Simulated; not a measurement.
Results of a calculation; reference values are marked as such.
All-electron atom: At65+ in [Ar] 3d2.

Code: a radial shooting solver on a logarithmic mesh with Libxc functionals. Model: scalar-relativistic Kohn-Sham, LDA (Slater exchange, VWN5 correlation), spin-polarised, spherical densities, finite nucleus; open shells are filled with parallel spins first (spin-orbit coupling, left out, can overturn this in heavy ions); Fermi nuclear charge, rms radius 5.5391 fm.

Energy parts (hartree):
part                       energy
total                 -18245.8808
kinetic                21388.6257
electron-nucleus      -41445.5849
Hartree                 2024.2737
exchange-correlation    -213.1952

Orbitals (lengths in bohr, moments of r in powers of bohr; <r^-3> diverges for s and p1/2; r(max) is where P^2 peaks):
orbital  occ.  eigenvalue (hartree)      <r^2>       <r^4>    r(max)  <r^-3>
1s up       1             -3705.340  0.0003256   2.958e-07  0.009310       -
1s down     1             -3705.324  0.0003256   2.958e-07  0.009310       -
2s up       1             -819.2570   0.004848  0.00004064   0.05421       -
2s down     1             -818.7727   0.004845  0.00004059   0.05420       -
2p up       3             -724.9826   0.004160  0.00003411   0.04539   34610
2p down     3             -724.5756   0.004156  0.00003404   0.04537   34640
3s up       1             -315.9355    0.02829    0.001180    0.1484       -
3s down     1             -315.3709    0.02834    0.001184    0.1485       -
3p up       3             -288.6643    0.02868    0.001252    0.1478    9379
3p down     3             -288.1050    0.02873    0.001257    0.1478    9352
3d up       2             -266.4873    0.02268   0.0008550    0.1182    1142
3d down     0             -265.7893    0.02274   0.0008597    0.1183    1140

The highest occupied level is 3d up at -7251.5 eV. The electron density at the nucleus is 3.776e+06 e/bohr^3 (large components only). Summed over all electrons, <r^2> = 0.3095 bohr^2, which gives a Langevin (diamagnetic) susceptibility term of -0.245 x 10^-6 cm^3/mol. The density falls to 0.001 e/bohr^3 at r = 0.51 bohr. The spin density at the nucleus is -90.2 e/bohr^3 (1s -22.1, 2s -224.1, 3s 156.0). Spin moment in Bohr magnetons: 2.

Time and hardware: the run behind this took 0.13 s on one thread (processor not recorded).
